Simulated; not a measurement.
Species: Am0.4+. Configuration: [Xe] 4f14 5d10 5f7 6s1.6 6p6 7s2 (fractional occupations, a model configuration).

Method: scalar-relativistic Kohn-Sham, r2SCAN, spin-unpolarised, spherical densities, finite nucleus; meta-GGA in the generalised Kohn-Sham scheme; Fermi nuclear charge, rms radius 5.9048 fm; computed with a radial shooting solver on a logarithmic mesh with Libxc functionals.

Energy parts (Ry):
| part | energy |
|---|---|
| total | -60737.7035 |
| kinetic | 72326.0012 |
| electron-nucleus | -154546.8927 |
| Hartree | 22483.7649 |
| exchange-correlation | -1000.5769 |

Orbitals (lengths in bohr, moments of r in powers of bohr; r(90%) holds 90 % of the orbital's charge):
orbital  occ.  eigenvalue (Ry)   <1/r>      <r^2>  r(90%)
1s          2        -9227.236   130.0  0.0002390  0.0242
2s          2        -1749.794   30.69   0.003553  0.0854
2p          6        -1437.656   25.17   0.003232  0.0840
3s          2        -447.7060   11.29    0.02273   0.207
3p          6        -361.4280   9.747    0.02469   0.218
3d         10        -289.8638   8.998    0.02064   0.206
4s          2        -117.0425   4.931     0.1042   0.434
4p          6        -88.79943   4.310     0.1224   0.474
4d         10        -61.44532   3.890     0.1332   0.503
4f         14        -32.97031   3.547     0.1301   0.515
5s          2        -26.58764   2.237     0.4409   0.885
5p          6        -17.75205   1.925     0.5615    1.01
5d         10         -8.65729   1.609     0.7724    1.20
5f          7         -0.47959   1.028      2.190    2.15
6s        1.6         -4.12027  0.9516      2.156    1.98
6p          6         -2.02469  0.7475      3.365    2.50
7s          2         -0.46910  0.3221      16.77    5.61

The highest occupied level is 7s at -6.382 eV. Summed over all electrons, <r^2> = 89.01 bohr^2, which gives a Langevin (diamagnetic) susceptibility term of -70.5 x 10^-6 cm^3/mol.

The calculation behind this took 0.14 s of wall time on one thread (processor not recorded).
